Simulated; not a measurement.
`CCB(O)Br` + HCl → `CCB(Cl)Br` + H₂O at 298.15 K and 1 bar (ligand exchange at a B–O bond).

Program: an electronic-structure code. Geometries: PBE0-D4/def2-TZVP. ΔE: electronic, gas phase. CBS: MP2 limit from def2 TZ/QZ plus the TZ coupled-cluster correction, frozen cores. This one scheme is used for every species. For Br outer-core shells are correlated without core-valence functions, which leaves a few kJ/mol of doubt a bond. Scalar relativity is left out up to krypton. One conformer a species, not always the lowest.

```json
{"species": "`CCB(O)Br`", "CCSD(T)/CBS energy (Eh)": "-2753.11054", "H − E (kJ/mol)": "244.3", "S (J/(mol·K))": "351.8"}
{"species": "HCl", "CCSD(T)/CBS energy (Eh)": "-460.38127", "H − E (kJ/mol)": "26.6", "S (J/(mol·K))": "186.8"}
{"species": "`CCB(Cl)Br`", "CCSD(T)/CBS energy (Eh)": "-3137.09686", "H − E (kJ/mol)": "207.3", "S (J/(mol·K))": "356.8"}
{"species": "H₂O", "CCSD(T)/CBS energy (Eh)": "-76.37941", "H − E (kJ/mol)": "66.4", "S (J/(mol·K))": "188.7"}
```

H − E and S are ideal-gas, rigid-rotor, harmonic terms from PBE0-D4/def2-TZVP, for one conformer and one mirror image of each species. 1 Eh = 2625.50 kJ/mol, R = 8.31446 J/(mol·K).

By hand: ΔE, ΔH, ΔS and ΔG.

ΔE = (-3137.09686) + (-76.37941) − (-2753.11054) − (-460.38127) = 0.01554 Eh = 40.8 kJ/mol. Δ(H − E) = 207.3 + 66.4 − 244.3 − 26.6 = 2.8, so ΔH = 43.6 kJ/mol. ΔS = 356.8 + 188.7 − 351.8 − 186.8 = 6.9 J/(mol·K). ΔG = 43.6 − 298.15 × (6.9)/1000 = 41.5 kJ/mol.

By hand: the equilibrium constant, and the temperature at which ΔG would vanish if ΔH and ΔS stayed fixed.

log₁₀ K = −ΔG/(RT ln 10) = -7.3. ΔG = 0 at ΔH/ΔS = 6319 K, far beyond where these terms or the molecules hold.

The number of gas molecules stays the same, so ΔS is small and ΔH decides. A doubt of 5 kJ/mol in ΔE shifts log₁₀ K by 0.9 here. Other conformers and mirror images would add mixing entropy, several J/(mol·K) or more a flexible species. Modes under 60 cm⁻¹, often nearly free rotors, make the harmonic entropy too high. These are equilibria of isolated gas molecules and say nothing of rates. Largest T1 diagnostic: 0.010 (customary marks: 0.02 for closed shells, 0.045 for open ones).

Wall times of runs on species here (2 to 11 atoms): PBE0-D4/def2-TZVP relaxation (4 runs), 0.65 to 50 s each; PBE0-D4/def2-TZVP vibrational analysis (4 runs), 0.8 s to 2.9 min each. They ran on 2 to 4 threads of Arm Neoverse V2 (where recorded). Some hosts were shared, and the program was a development build.
